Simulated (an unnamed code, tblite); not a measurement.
Cost and result up the ladder for `CCCCCCCC[Si](C)(C)Cl` (35 atoms). Total charge 0; singlet. Geometry: PBE-D4/def2-SVP.

```
atom   x (Å)   y (Å)   z (Å)
  C1   0.153  -2.656   3.808
  C2   1.376  -2.314   2.952
  C3   1.852  -0.857   3.077
  C4   0.823   0.216   2.690
  C5   0.322   0.133   1.243
  C6  -0.610   1.285   0.852
  C7  -1.191   1.190  -0.568
  C8  -0.144   1.252  -1.692
 Si9  -0.846   1.252  -3.446
 C10   0.530   1.361  -4.725
 C11  -1.959  -0.236  -3.755
Cl12  -2.043   2.981  -3.639
 H13   0.332  -2.421   4.879
 H14  -0.747  -2.087   3.493
 H15  -0.101  -3.733   3.740
 H16   2.218  -2.983   3.232
 H17   1.158  -2.548   1.886
 H18   2.180  -0.676   4.125
 H19   2.762  -0.724   2.449
 H20  -0.049   0.174   3.381
 H21   1.278   1.218   2.854
 H22  -0.211  -0.832   1.081
 H23   1.201   0.108   0.560
 H24  -0.065   2.250   0.960
 H25  -1.450   1.331   1.580
 H26  -1.774   0.245  -0.656
 H27  -1.924   2.012  -0.716
 H28   0.561   0.392  -1.630
 H29   0.482   2.167  -1.585
 H30   1.155   2.261  -4.558
 H31   1.186   0.467  -4.663
 H32   0.115   1.415  -5.751
 H33  -2.374  -0.211  -4.783
 H34  -1.385  -1.179  -3.634
 H35  -2.808  -0.252  -3.042
```

The unnamed code on 4 threads of Arm Neoverse V1 on a shared host; xTB runs through tblite. Times are rough, summed over both states, and most runs start from the orbitals of an earlier one. PBE0-D4/def2-SVP serves as the yardstick here, not as an exact answer. The other state is a doublet.

The xTB rows come from tblite. HOMO above LUMO, or a gap near zero within one spin, warns that the state may not be the lowest or that an electron is smeared out.

Raw xTB energies of ions are shifted by several eV.

```json
{"level": "GFN2-xTB", "functions": "81"}
{"level": "GFN1-xTB", "functions": "104"}
{"level": "PBE-D4/def2-SVP", "functions": "291", "wall time": "29 s"}
{"level": "PBE0-D4/def2-SVP", "functions": "291", "wall time": "55 s"}
```

Problem. Estimate what each level gives for the vertical IE (eV).

Solution. 
```
           level  vertical IE (eV)  difference from PBE0-D4/def2-SVP (eV)                                     remarks
        GFN2-xTB             12.77                                   3.25                                           –
        GFN1-xTB             13.69                                   4.17                                           –
 PBE-D4/def2-SVP              8.80                                  -0.72  gap within one spin near zero (+1 doublet)
PBE0-D4/def2-SVP              9.52                                   0.00                                           –
```
